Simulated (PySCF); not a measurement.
# Bonding in `C=CO[SiH2]CC#N`

Species: C₄H₇NOSi.
SMILES with atom numbers: `[CH2:1]=[CH:2][O:3][SiH2:4][CH2:5][C:6]#[N:7]` (hydrogens: H8, H9 on C1; H10 on C2; H11, H12 on Si4; H13, H14 on C5)

Cartesian coordinates in Å at the PBE0-D3(BJ)/def2-SVP level; atoms count from 1:
```
atom  x, y, z in Å
C1     3.069    0.929    0.464
C2     2.309    0.026    1.089
O3     0.967   -0.095    1.007
Si4   -0.095    0.854    0.117
C5    -1.771    0.087    0.541
C6    -2.866    0.766   -0.120
N7    -3.715    1.331   -0.667
H8     4.149    0.921    0.615
H9     2.655    1.690   -0.204
H10    2.742   -0.728    1.754
H11   -0.038    2.274    0.559
H12    0.185    0.742   -1.341
H13   -1.755   -0.976    0.251
H14   -1.905    0.127    1.634
```

Bond orders from the PBE0/pcSseg-1 density (PySCF). One conformer (not necessarily the lowest) at the PBE0-D3(BJ)/def2-SVP geometry, without solvent, vibrations or thermal averaging.

Problem. How far do the computed orders between heavy atoms stray from the drawn ones?

Solution. The largest departure is 0.141, at Si4–C5 (drawn single, 0.859). Drawn single, order below 0.88: Si4–C5 (0.859).

Problem. Set the Mayer orders of the bonds beside their lengths.

Solution. 
```tsv
bond	drawn as	length (Å)	Mayer order
C1–C2	double	1.335	1.920
C2–O3	single	1.351	0.992
O3–Si4	single	1.678	0.882
Si4–C5	single	1.891	0.859
C5–C6	single	1.447	1.024
C6–N7	triple	1.158	3.033
C1–H8	single	1.090	0.949
C1–H9	single	1.094	0.939
C2–H10	single	1.095	0.966
Si4–H11	single	1.489	0.925
Si4–H12	single	1.489	0.925
C5–H13	single	1.102	0.915
C5–H14	single	1.102	0.915
```

By pair of heavy elements: C–C: lowest C5–C6 (1.024, 1.447 Å), highest C1–C2 (1.920, 1.335 Å).

Problem. Sum the orders of all bonds at each heavy atom with more than one neighbour and set the sums beside the valence in the SMILES.

Solution. C1 3.808 (drawn 4), C2 3.878 (drawn 4), O3 1.874 (drawn 2), Si4 3.591 (drawn 4), C5 3.713 (drawn 4), C6 4.057 (drawn 4). Orders between atoms that aren't bonded are not in these sums.

Mayer orders depend on the basis set.

Run time: the PBE0/pcSseg-1 NMR shielding run behind this (14 atoms in its input) needed 34 s on one thread of Arm Neoverse N1, with a peak memory of 0.94 GiB. The host was shared, so the time is rough.
